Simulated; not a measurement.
Correlation energies from several functionals, in hartree. Species: Os11+ [Kr] 4d10 4f14 5s2 5p3; Og [Rn] 5f14 6d10 7s2 7p6; Zn [Ar] 3d10 4s2; Zn [Ar] 3d10 4s2. Method: non-relativistic Kohn-Sham, r2SCAN, spin-polarised, spherical densities, point nucleus; meta-GGA in the generalised Kohn-Sham scheme; computed with a radial shooting solver on a logarithmic mesh with Libxc functionals. Every spin shell is full or empty, so the densities are truly spherical. Functionals are evaluated on that one density, not self-consistently.

functional    Os11+       Og       Zn       Zn
PW92        -7.1487  -12.885  -2.6541  -2.6541
VWN5        -7.1784  -12.933  -2.6665  -2.6665
Wigner      -3.5109  -6.4050  -1.5849  -1.5849
Chachiyo    -7.0746  -12.760  -2.6131  -2.6131
LYP         -3.6355  -6.5797  -1.4307  -1.4307
P86         -4.6143  -8.7862  -1.5972  -1.5972
AM05        -6.7344  -12.235  -2.4430  -2.4430
OP (B88)    -3.5674  -6.4969  -1.3760  -1.3760
revTPSS     -4.1110  -7.9088  -1.4316  -1.4316
r2SCAN      -4.1314  -7.9053  -1.4334  -1.4334
B95         -5.1734  -9.8526  -1.6768  -1.6768
Tao-Mo      -3.9946  -7.7231  -1.3381  -1.3381

Run times: 4 timed runs behind this took 0.16 to 0.32 s of wall time each, on one thread (processor not recorded).
